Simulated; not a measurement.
Species: Hg$_{2}$, net charge 0, singlet state. SMILES: [Hg].[Hg]
Geometry from a B3LYP-D3(BJ)/def2-TZVP optimisation:
```xyz
2

Hg     0.0000     0.0000    -1.8733
Hg     0.0000     0.0000     1.8733
```

Quantity: vertical ionisation energy (to the doublet state of charge +1; each state is the SCF solution reached for its spin), in eV. Cores are frozen in the correlated levels unless marked. Open shells are spin-unrestricted. Spin-orbit coupling is left out. Frozen are the shells of the preceding noble gas and the d and f shells that filled before the atom's block. In def2 rows, elements after Kr have scalar-relativistic effective core potentials. CBS marks a two-point X^-3 extrapolation of the correlation energy; Hartree-Fock from the larger set.

```json
[
 {"level": "SVWN5/def2-TZVPD", "program": "unnamed code", "vertical ionisation energy (eV)": "9.47", "minus last row": "-0.10"},
 {"level": "PBE/def2-TZVPD", "program": "unnamed code", "vertical ionisation energy (eV)": "9.07", "minus last row": "-0.50"},
 {"level": "r2SCAN/def2-TZVPD", "program": "unnamed code", "vertical ionisation energy (eV)": "9.11", "minus last row": "-0.46"},
 {"level": "BHLYP/def2-TZVPD", "program": "unnamed code", "vertical ionisation energy (eV)": "8.91", "minus last row": "-0.66"},
 {"level": "CAM-B3LYP/def2-TZVPD", "program": "unnamed code", "vertical ionisation energy (eV)": "9.23", "minus last row": "-0.34"},
 {"level": "wB97M-V/def2-TZVPD", "program": "unnamed code", "vertical ionisation energy (eV)": "9.05", "minus last row": "-0.52"},
 {"level": "wB97X-V/def2-TZVPD", "program": "unnamed code", "vertical ionisation energy (eV)": "9.08", "minus last row": "-0.49"},
 {"level": "CCSD/def2-SVPD", "program": "unnamed code", "vertical ionisation energy (eV)": "9.26", "minus last row": "-0.31"},
 {"level": "CCSD/def2-TZVPPD", "program": "unnamed code", "vertical ionisation energy (eV)": "9.32", "minus last row": "-0.25"},
 {"level": "CCSD/def2-QZVPPD", "program": "unnamed code", "vertical ionisation energy (eV)": "9.37", "minus last row": "-0.20"},
 {"level": "CCSD/CBS(def2-TZVPPD,def2-QZVPPD)", "program": "unnamed code", "vertical ionisation energy (eV)": "9.42", "minus last row": "-0.15"},
 {"level": "CCSD(T)/def2-SVPD", "program": "unnamed code", "vertical ionisation energy (eV)": "9.31", "minus last row": "-0.26"},
 {"level": "CCSD(T)/def2-TZVPPD", "program": "unnamed code", "vertical ionisation energy (eV)": "9.43", "minus last row": "-0.14"},
 {"level": "CCSD(T)/def2-QZVPPD", "program": "unnamed code", "vertical ionisation energy (eV)": "9.50", "minus last row": "-0.07"},
 {"level": "CCSD(T)/CBS(def2-TZVPPD,def2-QZVPPD)", "program": "unnamed code", "vertical ionisation energy (eV)": "9.57", "minus last row": "0.00"}
]
```
